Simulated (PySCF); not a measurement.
Relativistic effects on the NMR shieldings of `CC[CH2][TlH2]`, C3H9Tl

Geometry:
```json
{"atom": "C1", "x (Å)": "-1.308", "y (Å)": "0.401", "z (Å)": "-1.065"}
{"atom": "C2", "x (Å)": "-0.952", "y (Å)": "-0.309", "z (Å)": "0.232"}
{"atom": "C3", "x (Å)": "0.437", "y (Å)": "-0.926", "z (Å)": "0.224"}
{"atom": "Tl4", "x (Å)": "2.093", "y (Å)": "0.552", "z (Å)": "0.002"}
{"atom": "H5", "x (Å)": "-0.619", "y (Å)": "1.241", "z (Å)": "-1.261"}
{"atom": "H6", "x (Å)": "-2.327", "y (Å)": "0.816", "z (Å)": "-1.041"}
{"atom": "H7", "x (Å)": "-1.247", "y (Å)": "-0.285", "z (Å)": "-1.926"}
{"atom": "H8", "x (Å)": "-1.045", "y (Å)": "0.400", "z (Å)": "1.072"}
{"atom": "H9", "x (Å)": "-1.703", "y (Å)": "-1.098", "z (Å)": "0.424"}
{"atom": "H10", "x (Å)": "0.548", "y (Å)": "-1.665", "z (Å)": "-0.586"}
{"atom": "H11", "x (Å)": "0.653", "y (Å)": "-1.456", "z (Å)": "1.167"}
{"atom": "H12", "x (Å)": "3.685", "y (Å)": "0.084", "z (Å)": "-0.565"}
{"atom": "H13", "x (Å)": "1.792", "y (Å)": "2.227", "z (Å)": "0.452"}
```

Calculated values (PySCF 2.14 with density-fitted X2C routines): GIAO shieldings, PBE0/pcJ-1 (dyall-v2z on Tl), gas phase, Gaussian nuclear model, structure from PBE0-D3(BJ)/def2-SVP.

Equivalent atoms are averaged.

Isotropic shieldings, Schrödinger Hamiltonian:
```
   atoms  σ (ppm)
     Tl4     5162
      C1    162.2
      C2    159.6
      C3    164.8
H5/H6/H7    30.42
   H8/H9    29.41
 H10/H11    30.53
 H12/H13    25.55
```

(1) How do these values change with scalar relativity and with spin–orbit coupling?

(2) How much does spin–orbit coupling lower the total energy, and what happens to the HOMO–LUMO gap?

## Answers

(1) 
```csv
atoms,place against the nearest atom past Zn,scalar change,spin change,"σ, full (ppm)"
Tl4,itself,-532,+5463,10093
C1,3 bonds away,+1.4,+2.8,166.4
C2,2 bonds away,-1.3,+0.9,159.2
C3,bonded,-17.0,-20.2,127.6
H5/H6/H7,4 bonds away,-0.03,+0.03,30.42
H8/H9,3 bonds away,-0.06,-1.62,27.73
H10/H11,2 bonds away,-0.77,-0.29,29.47
H12/H13,bonded,-1.75,-21.25,2.55
```

Scalar change: spin-free X2C less non-relativistic. Spin change: spin–orbit X2C less spin-free X2C; at a heavy nucleus it also holds the spin-dependent field terms, which shield all compounds of the element alike (a few ppm at F already). Among H and C the largest spin change is at H12/H13 (bonded): deshielded by 21.25 ppm, so its chemical shift rises against a spin-free estimate.

(2) With screened-nuclear spin–orbit coupling the energy falls by 617.2 eV, nearly all of it in the cores of the heavy atoms; the gap goes from 5.48 to 5.46 eV.

Cost: 3 timed runs behind this (PBE0/pcJ-1 Tl:dyall-v2z NMR shielding; inputs of 13 atoms) took 2.4 to 9 min of wall time each, on one thread of Arm Neoverse V2. The hosts were shared with other jobs.
